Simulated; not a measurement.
Input (B3LYP-D3(BJ)/def2-TZVP):

Input:
```yaml
crystal:
  periodic: [false, false, false]
  atoms:
    - {symbol: Sn, position_ang: [2.05825917, 0.51139561, -0.03266356]}
    - {symbol: Sn, position_ang: [-0.52713748, 0.50202175, -0.03220391]}
    - {symbol: H, position_ang: [-1.52238956, -0.96772921, 0.00380023]}
basis:
  gaussian:
    orbitals: def2-TZVP
hamiltonian:
  xc: b3lyp
  dispersion: d3bj
magnetization: {spin_polarized: true, initial_magnetization: 1}
relax: {f_tol: 0.002, max_steps: 150}
```

End of the output:

```
relax step  11: F+E_penalty+E_count = -11683.20469507 eV  Δ(F+E_penalty+E_count) = -1.227e-2 eV  max|allowed force component| = 9.215e-3 eV/Å  Δτ_max = 0.0470 Å  (61 SCF iters, accepted)
these checks for a lower state are left out or cut short: starts, cluster_reference, orbital_swaps, neighbouring_geometries, increment
integrals: 0.04 GiB planned
908 factors; their error is unknown
mean field: 0.46 GiB planned
mean field -11683.03995227 eV, -429.3437991970 hartree, gradient 9.9e-6 eV, S^2 0.751632; 0 other end points of the search recorded, 0 dependent functions left out
the calculation of the forces begins
reference -11683.04014152 eV, -429.3438061518 hartree; 23, 22 occupied and 83, 84 virtual orbitals, 908 factors
relax step  12: F+E_penalty+E_count = -11683.20469805 eV  Δ(F+E_penalty+E_count) = -2.980e-6 eV  max|allowed force component| = 8.394e-3 eV/Å  Δτ_max = 0.0025 Å  (64 SCF iters, accepted)
these checks for a lower state are left out or cut short: starts, cluster_reference, orbital_swaps, neighbouring_geometries, increment
integrals: 0.04 GiB planned
908 factors; their error is unknown
mean field: 0.46 GiB planned
mean field evaluation 224: about -11682.9081 eV, gradient 1.6e-1 eV
mean field -11683.03994319 eV, -429.3437988634 hartree, gradient 4.2e-6 eV, S^2 0.751632; 0 other end points of the search recorded, 0 dependent functions left out
the calculation of the forces begins
reference -11683.04013248 eV, -429.3438058196 hartree; 23, 22 occupied and 83, 84 virtual orbitals, 908 factors
relax step  13: F+E_penalty+E_count = -11683.20470609 eV  Δ(F+E_penalty+E_count) = -8.048e-6 eV  max|allowed force component| = 3.194e-4 eV/Å  Δτ_max = 0.0012 Å  (49 SCF iters, accepted)
integrals: 0.04 GiB planned
908 factors; their error is unknown
mean field: 0.46 GiB planned
mean field evaluation 256: about -11682.7141 eV, gradient 3.8e0 eV
mean field -11683.03994319 eV, -429.3437988634 hartree, gradient 4.3e-6 eV, S^2 0.751632; 8 other end points of the search recorded, 0 dependent functions left out
the calculation of the forces begins
reference -11683.04013248 eV, -429.3438058196 hartree; 23, 22 occupied and 83, 84 virtual orbitals, 908 factors
Total energy: -11683.20489538 eV, -429.3498607446 hartree
Atom 0 at     1.461686    -0.106254    -0.017517 Å, force    -0.000319     0.000129    -0.000003 eV/Å
Atom 1 at    -1.072173     1.008418    -0.044530 Å, force     0.000298    -0.000112     0.000003 eV/Å
Atom 2 at    -0.380781    -0.856476     0.000980 Å, force     0.000022    -0.000017     0.000000 eV/Å
Dipole moment:     0.069104     0.157009    -0.003843 e Å
```
